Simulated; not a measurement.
Reactions of `CB[Si](Cl)(Cl)Cl`.

Gas-phase electronic energies from the program, PBE0-D4/def2-TZVP geometries. CCSD(T)/CBS is the MP2 limit (def2-TZVPP, def2-QZVPP) plus CCSD(T) − MP2 in def2-TZVPP, frozen cores. This one scheme is used for every species. def2 core potentials past Kr. For I outer-core shells are correlated without core-valence functions, which leaves a few kJ/mol of doubt a bond. Each species was taken in one conformer, which may not be the lowest.

**Question.** Order these by ΔE at CCSD(T)/CBS, lowest first. (An estimate is asked.)
A. `CB[Si](Cl)(Cl)Cl` + H₂ → trichlorosilane + `BC`
B. `CB[Si](Cl)(Cl)Cl` + H₂S → `CBS` + trichlorosilane
C. `CB[Si](Cl)(Cl)Cl` + `CC(C)(C)C[SiH3]` → `CC(C)(C)C[Si](Cl)(Cl)Cl` + `CB[SiH3]`
D. `CB[Si](Cl)(Cl)Cl` → `ClC[SiH2]B(Cl)Cl`
E. `CB[Si](Cl)(Cl)Cl` + HI → `Cl[Si](Cl)(Cl)I` + `BC`
F. `CB[Si](Cl)(Cl)Cl` + `S=C1C[SiH2]1` → `CC1[SiH2]C1=S` + `B[Si](Cl)(Cl)Cl`
G. `CB[Si](Cl)(Cl)Cl` + CH₃SH → `CS[Si](Cl)(Cl)Cl` + `BC`
H. `CB[Si](Cl)(Cl)Cl` + H–F → `FB[Si](Cl)(Cl)Cl` + CH₄

**Answer.** H (-122.4 kJ/mol), B (-105.7 kJ/mol), E (-81.0 kJ/mol), G (-70.4 kJ/mol), A (-24.3 kJ/mol), C (-3.5 kJ/mol), F (+51.9 kJ/mol), D (+190.7 kJ/mol).

Largest T1 diagnostic: 0.017, for `S=C1C[SiH2]1`.

Wall times of runs on species here: PBE0-D4/def2-TZVP vibrational analysis (18 runs), 0.15 s to 4.1 min each. They ran on 2 to 4 threads of various AMD EPYC, Arm Neoverse and Intel Xeon processors (where recorded). Some shared hosts; development build.
